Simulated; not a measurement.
A geometry optimisation was started from the structure below. Hf(OH)3, multiplicity 4.

```xyz
7

Hf     0.1184    -0.2626     0.2707
O      1.6102    -0.3597    -0.8450
H      1.6260     0.2302    -1.5982
O     -0.3725    -1.0510     1.8837
H     -1.2740    -0.8286     2.3027
O     -0.9998     0.9460    -0.5744
H     -0.7082     1.3257    -1.4396
```
Charge 0, spin multiplicity 4.

### Question
What does the optimisation end at, by PBE0/def2-TZVP with def2 ECPs, unrestricted?

### Answer
After 25 energy evaluations the energy has fallen by 291.4 kJ/mol and two OH groups have closed in on each other; the centre is planar with angles of 60°, 150° and 150°. All three Hf–O bonds and all three O–H bonds are kept. The end point (C2): very flat minimum (lowest mode 18 cm⁻¹; its symmetry is not resolved).

Final geometry:
Bond lengths (Å): Hf1–O2 2.153, Hf1–O4 1.932, Hf1–O6 2.154, O2–H3 0.966, O4–H5 0.951, O6–H7 0.966; angles (°): O2–Hf1–O4 149.8, O2–Hf1–O6 60.4, O4–Hf1–O6 149.8, Hf1–O2–H3 120.0, Hf1–O4–H5 180.0, Hf1–O6–H7 120.0.

At this level the state lies 497.0 kJ/mol above the end found at multiplicity 2. At the end point <S²> = 3.76. Spin–orbit coupling is left out, which matters for heavy atoms. Bonds are judged by distance (1.2 times the sum of covalent radii, 1.32 for bridging hydrogen, 1.5 where pieces are held stiffly; atoms across a flat four-ring of two O, N, S or halogen bridges, and doubly bridged s-block atoms, are not joined).
